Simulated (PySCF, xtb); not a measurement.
methoxysilylmethanol (C2H8O2Si), SMILES CO[SiH2]CO. One conformer was computed; it need not be the lowest.

Harmonic wavenumbers (cm⁻¹) from GFN2-xTB in xtb 6.7.1 at its own minimum, in rising order: 63, 87, 112, 123, 261, 284, 324, 494, 598, 728, 758, 780, 799, 828, 1059, 1113, 1133, 1135, 1159, 1267, 1329, 1416, 1471, 1480, 1488, 2156, 2246, 2884, 2954, 2967, 2992, 2995, 3571.

Question: What does PBE-D3(BJ)/def2-SVP in PySCF give at its own minimum? (Estimate from the structure and the level; the computed values follow.)

Answer: 58, 95, 106, 120, 225, 288, 331, 487, 692, 704, 744, 821, 872, 939, 1026, 1108, 1120, 1135, 1170, 1236, 1333, 1400, 1421, 1423, 1426, 2107, 2144, 2910, 2919, 2977, 3027, 3035, 3694. Paired by order, the mean absolute difference is 34 cm⁻¹ and the zero-point energies are 61.6 and 61.6 kcal/mol.
